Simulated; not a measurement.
Pa VI, configuration [Rn]. All-electron calculation, Dirac Kohn-Sham, PBE, spin-unpolarised, spherical densities, point nucleus. Program: a radial shooting solver on a logarithmic mesh with Libxc functionals.

Unscreened Slater integrals over Kohn-Sham orbitals (eV). Large and small components are both included.

integral,value
"F0(6p3/2,6p3/2)",13.862
"F2(6p3/2,6p3/2)",7.6605
"F0(6p3/2,6p1/2)",14.529
"G2(6p3/2,6p1/2)",7.6283
"F0(6p3/2,6s1/2)",15.041
"G1(6p3/2,6s1/2)",9.1530
"F0(6p3/2,5d5/2)",16.739
"F2(6p3/2,5d5/2)",5.7900
"G1(6p3/2,5d5/2)",1.7031
"G3(6p3/2,5d5/2)",1.6605
"F0(6p1/2,6p1/2)",15.364
"F0(6p1/2,6s1/2)",16.019
"G1(6p1/2,6s1/2)",11.067
"F0(6p1/2,5d5/2)",18.247
"G3(6p1/2,5d5/2)",2.4502
"F0(6s1/2,6s1/2)",16.800
"F0(6s1/2,5d5/2)",19.588
"G2(6s1/2,5d5/2)",3.6456
"F0(5d5/2,5d5/2)",26.870
"F2(5d5/2,5d5/2)",14.267
"F4(5d5/2,5d5/2)",9.7205

The calculation behind this took 0.35 s on one thread (processor not recorded).
